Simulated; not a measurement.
Program: an electronic-structure code.

The input (input.yaml):

```yaml
crystal:
  periodic: [false, false, false]
  atoms:
    - { symbol: Zn, position_ang: [0.461572, -0.482832, -0.225168] }
    - { symbol: O, position_ang: [0.794189, 0.988569, 0.911575] }
    - { symbol: H, position_ang: [0.315319, 1.795421, 1.169879] }
    - { symbol: O, position_ang: [-0.939215, -0.951311, -1.191778] }
    - { symbol: H, position_ang: [-0.793067, -1.785648, -1.672899] }
    - { symbol: "N", position_ang: [2.293761, -0.824056, 0.406117] }
    - { symbol: H, position_ang: [3.053587, -0.892032, -0.291369] }
    - { symbol: Si, position_ang: [2.61422, 0.72876, 1.458326] }
    - { symbol: H, position_ang: [4.060087, 0.237453, 1.742038] }
    - { symbol: H, position_ang: [2.995708, 2.020005, 0.763349] }
    - { symbol: H, position_ang: [2.16612, 0.794125, 2.903533] }
    - { symbol: H, position_ang: [2.440718, -1.651153, 1.009696] }
basis:
  gaussian: { orbitals: def2-SVP }
hamiltonian:
  xc: lda
neb:
  order_check: false
  images: 9
  f_tol: 0.03
  max_iterations: 8
  initial_path: linear
  final_atoms:
    - { symbol: H, position_ang: [0.62284075, 0.32032895, 1.72144262] }
    - { symbol: H, position_ang: [4.07668776, 0.66821673, 2.39683891] }
    - { symbol: H, position_ang: [2.95156703, 1.83340017, 0.54745171] }
    - { symbol: H, position_ang: [4.52109846, 0.0241412, 0.09911486] }
    - { symbol: Si, position_ang: [3.4267615, 0.48788124, 1.04161007] }
    - { symbol: H, position_ang: [2.24301458, -1.48834723, 1.47543661] }
    - { symbol: "N", position_ang: [2.03095733, -0.54312916, 1.12388441] }
    - { symbol: H, position_ang: [0.26889964, -1.23869367, -2.36366738] }
    - { symbol: O, position_ang: [-0.22909726, -0.7445184, -1.68733286] }
    - { symbol: H, position_ang: [-1.00597141, 0.41684967, 1.65397408] }
    - { symbol: O, position_ang: [-0.18152533, 0.70558915, 1.21830027] }
    - { symbol: Zn, position_ang: [0.73776595, -0.46441765, -0.24375431] }
```

Run as:

```bash
$ dft run input.yaml --threads 4 --pin off --max-ram 5120MiB --backend cpu --events-out ev --progress --plain --runs-dir out
```

Q: Does this input run?

A: The program refused the input.

```
Error: 10 input errors — fix all and re-run
  1. invalid value for `neb.final_atoms`: atom 0 is H but atom 0 of crystal.atoms is Zn — the final endpoint must list the same atoms in the same order
  2. invalid value for `neb.final_atoms`: atom 1 is H but atom 1 of crystal.atoms is O — the final endpoint must list the same atoms in the same order
  3. invalid value for `neb.final_atoms`: atom 3 is H but atom 3 of crystal.atoms is O — the final endpoint must list the same atoms in the same order
  4. invalid value for `neb.final_atoms`: atom 4 is Si but atom 4 of crystal.atoms is H — the final endpoint must list the same atoms in the same order
  5. invalid value for `neb.final_atoms`: atom 5 is H but atom 5 of crystal.atoms is N — the final endpoint must list the same atoms in the same order
  6. invalid value for `neb.final_atoms`: atom 6 is N but atom 6 of crystal.atoms is H — the final endpoint must list the same atoms in the same order
  7. invalid value for `neb.final_atoms`: atom 7 is H but atom 7 of crystal.atoms is Si — the final endpoint must list the same atoms in the same order
  8. invalid value for `neb.final_atoms`: atom 8 is O but atom 8 of crystal.atoms is H — the final endpoint must list the same atoms in the same order
  9. invalid value for `neb.final_atoms`: atom 10 is O but atom 10 of crystal.atoms is H — the final endpoint must list the same atoms in the same order
 10. invalid value for `neb.final_atoms`: atom 11 is Zn but atom 11 of crystal.atoms is H — the final endpoint must list the same atoms in the same order
```

Timing: the LDA/def2-SVP path search behind this (12 atoms in its input) lasted 0.02 s of wall time on 4 threads of AMD EPYC 9R45 (Zen 5). The host was shared with other jobs. The program was a development build.
